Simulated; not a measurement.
A set of 12 reactions (ligand exchange), with CCSD(T)/CBS values in kJ/mol:

```json
{"reaction": "`O[SiH2][GeH3]` + `NB(O)F` → `OB(F)[NH][GeH3]` + `O[SiH3]`", "ΔE": "-3.3"}
{"reaction": "`N[SiH2]F` + CH₃NH₂ → `CN[SiH2]N` + H–F", "ΔE": "91.3"}
{"reaction": "`NB1BC1` + H–F → `FB1BC1` + NH₃", "ΔE": "-18.2"}
{"reaction": "`ClB[CH2][SnH3]` + H₂S → `[SH][SnH3]` + `CBCl`", "ΔE": "-49.7"}
{"reaction": "`[F][GaH][SeH]` + CH₃OH → `C[O][GaH][SeH]` + H–F", "ΔE": "26.6"}
{"reaction": "`[F][Zr]([F])([F])[Cl]` + `C[SeH]` → `C[Se][Zr]([F])([F])[Cl]` + H–F", "ΔE": "70.8"}
{"reaction": "`F[Si](F)(Cl)S[SiH2]Cl` + HCl → `F[Si](F)(Cl)Cl` + `S[SiH2]Cl`", "ΔE": "-32.2"}
{"reaction": "`C=CBB(C)F` + HCl → `C=CBCl` + `CBF`", "ΔE": "-128.4"}
{"reaction": "`[OH][Al]([OH])[OH]` + CH₃NH₂ → `C[NH][Al]([OH])[OH]` + H₂O", "ΔE": "49.0"}
{"reaction": "`[SiH3]N[SiH2]Cl` + `C=CCN` → `C=CCN[SiH2]Cl` + `N[SiH3]`", "ΔE": "-0.4"}
{"reaction": "`C/N=C\\[SiH3]` + `N[SiH2]S` → `[SiH3]N[SiH2]S` + `C=NC`", "ΔE": "-77.7"}
{"reaction": "`C[O][Y]([OH])[OH]` + NH₃ → `[NH2][Y]([OH])[OH]` + CH₃OH", "ΔE": "79.6"}
```

Program: an electronic-structure code. Geometries: PBE0-D4/def2-TZVP. ΔE: electronic, gas phase. CBS: MP2 limit from def2 TZ/QZ plus the TZ coupled-cluster correction, frozen cores. This one scheme is used for every species. Functionals use def2-TZVPP. B3LYP here is the variant with VWN-RPA as its local correlation; programs differ in this. def2 core potentials past Kr. For Ga, Ge, Se, Sn, Y, Zr outer-core shells are correlated without core-valence functions, which leaves a few kJ/mol of doubt a bond. Scalar relativity is left out up to krypton. One conformer a species, not always the lowest. Close contacts that the SMILES don't draw, and that count in the energies: H···Zr 2.72 Å in `C[Se][Zr]([F])([F])[Cl]`.

**Question.** Give the mean, mean absolute and largest difference (level minus CCSD(T)/CBS, kJ/mol) for: PBE-D4, PBE0-D4, B3LYP-D4, ωB97M-V, B2PLYP, PBE, r2SCAN, PBE0, B3LYP, HF/def2-TZVPP, SCS-MP2/def2-TZVPP, MP2/def2-QZVPP, SCS-MP2/def2-QZVPP, CCSD/CBS(def2). (Best estimate.)

**Answer.** Computed: 
| level | mean | mean absolute | largest |
| --- | --- | --- | --- |
| PBE-D4 | 3.3 | 5.9 | 17.1 |
| PBE0-D4 | 2.2 | 4.6 | 12.8 |
| B3LYP-D4 | 2.5 | 4.3 | 15.2 |
| ωB97M-V | 1.8 | 4.4 | 18.0 |
| B2PLYP | 1.4 | 6.1 | 17.1 |
| PBE | 3.9 | 7.7 | 18.0 |
| r2SCAN | 2.2 | 7.0 | 16.1 |
| PBE0 | 2.7 | 6.0 | 13.6 |
| B3LYP | 3.4 | 9.1 | 28.5 |
| HF/def2-TZVPP | 1.5 | 14.3 | 35.9 |
| SCS-MP2/def2-TZVPP | -0.8 | 4.4 | -13.5 |
| MP2/def2-QZVPP | -2.2 | 3.4 | -8.7 |
| SCS-MP2/def2-QZVPP | -0.8 | 3.9 | -11.1 |
| CCSD/CBS(def2) | 0.7 | 2.1 | 6.8 |

The largest T1 diagnostic in the set is 0.017, for `[F][Zr]([F])([F])[Cl]` (customary mark 0.02).

CCSD(T)/CBS is a level of theory with its own doubt, and the functionals carry their triple-zeta basis error, so these figures describe this set and don't rank the functionals.

Wall times of runs on species here (2 to 14 atoms): PBE-D4/def2-TZVPP single point (41 runs), 0.2 to 23 s each on 2 to 4 threads, plus one NVIDIA H100 GPU for 3 of the runs; B97M-V/def2-TZVPP single point (34 runs), 0.45 to 17 s each on 2 to 4 threads, plus one NVIDIA H100 GPU for one of the runs; MP2/def2-QZVPP single point (31 runs), 4.3 to 40 s each on 2 to 4 threads, plus one NVIDIA H100 GPU for 3 of the runs; PBE0-D4/def2-TZVP vibrational analysis (34 runs), 0.8 s to 3.3 min each on 2 to 4 threads, plus one NVIDIA H100 GPU for 2 of the runs. They ran on various AMD EPYC, Arm Neoverse and Intel Xeon processors (where recorded). Some hosts and some GPUs were shared, so the times are rough. The program was a development build.
